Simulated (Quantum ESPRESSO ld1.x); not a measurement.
Results of a calculation; reference values are marked as such.
All-electron atom: Ac in [Rn] 6d1 7s2. Code: ld1.x of Quantum ESPRESSO 7.5. Model: scalar-relativistic Kohn-Sham, PBE, spin-unpolarised, spherical densities, point nucleus.

Radial electron density D(r) = 4 pi r^2 rho(r):

| r (bohr) | D(r) (e/bohr) |
|---|---|
| 0.0009334 | 17.11 |
| 0.001095 | 21.18 |
| 0.001296 | 26.36 |
| 0.001533 | 32.58 |
| 0.001813 | 39.96 |
| 0.002145 | 48.56 |
| 0.002537 | 58.35 |
| 0.003002 | 69.22 |
| 0.003551 | 80.87 |
| 0.004167 | 92.24 |
| 0.004929 | 103.8 |
| 0.005831 | 114.0 |
| 0.006897 | 121.9 |
| 0.008159 | 126.4 |
| 0.009652 | 127.1 |
| 0.01142 | 124.1 |
| 0.01351 | 118.8 |
| 0.01585 | 113.9 |
| 0.01875 | 112.1 |
| 0.02218 | 117.0 |
| 0.02624 | 129.7 |
| 0.03104 | 147.7 |
| 0.03671 | 164.8 |
| 0.04343 | 173.1 |
| 0.05137 | 167.9 |
| 0.06029 | 153.4 |
| 0.07132 | 139.2 |
| 0.08436 | 138.1 |
| 0.0998 | 151.4 |
| 0.1181 | 164.6 |
| 0.1396 | 158.8 |
| 0.1652 | 131.9 |
| 0.1954 | 104.9 |
| 0.2293 | 99.24 |
| 0.2713 | 111.1 |
| 0.3209 | 116.2 |
| 0.3796 | 98.39 |
| 0.449 | 68.24 |
| 0.5312 | 45.93 |
| 0.6284 | 37.33 |
| 0.7433 | 33.67 |
| 0.8723 | 27.62 |
| 1.032 | 19.32 |
| 1.221 | 12.92 |
| 1.444 | 9.457 |
| 1.708 | 7.347 |
| 2.021 | 5.318 |
| 2.39 | 3.411 |
| 2.827 | 2.071 |
| 3.318 | 1.372 |
| 3.925 | 0.9754 |
| 4.643 | 0.6748 |
| 5.492 | 0.3990 |
| 6.497 | 0.1896 |
| 7.686 | 0.07100 |
| 9.092 | 0.02036 |
| 10.75 | 0.004287 |
| 12.62 | 0.0007107 |

D(r) has 4 maxima, at r = 0.00913, 0.0445, 0.124, 0.308 bohr, and minima at 0.0182, 0.0785, 0.220 bohr, inside which lie 1.85, 10.89, 30.13 electrons.

Run time: the run behind this took 0.78 s of wall time on one thread (processor not recorded).
